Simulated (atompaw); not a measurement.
**bismuth (Bi): PAW (atompaw) pseudisation with PBE, scalar-relativistic reference atom.**

```json
{"Element": "Bi", "Generator": "atompaw 4.2.0.5", "Type": "PAW", "Functional": "PBE", "Relativity": "scalar-relativistic", "Frozen core": "[Xe] 4f14 5d10", "Valence charge": "5", "Reference configuration": "6s1.75 6p3.25", "Partial waves": "6s (bound): rc 1.55 bohr; 6s channel at 1.05 Ry: rc 1.75 bohr; 6p (bound): rc 1.75 bohr; 6p channel at 0.1 Ry: rc 1.75 bohr", "Local potential": "ultrasoft scheme with l = 2 at 0 Ry, radius 1.40 bohr", "Core correction": "smooth core density matched at 1.00 bohr", "Augmentation charge": "besselshape compensation charge, radius 1.45 bohr; PAW radius 1.75 bohr; waves and projectors: custom rrkj gramschmidtortho"}
```

All-electron outer shells of the reference configuration (PBE, scalar-relativistic, ld1.x):

```tsv
shell	level (eV)	outermost node (bohr)	outermost maximum (bohr)
5p	-96.30	0.48	0.86
5d	-27.50	0.51	1.03
6s	-14.74	0.98	1.86
6p	-4.74	1.14	2.44
```

(1) Does this generation succeed?

Answers

(1) No. atompaw 4.2.0.5 stopped with "atompaw: The overlap operator has at least one negative eigenvalue!": the overlap operator built from these waves and projectors is not positive definite.

Time and hardware: the atompaw run behind this lasted 8.8 s of wall time on one thread (processor not recorded).
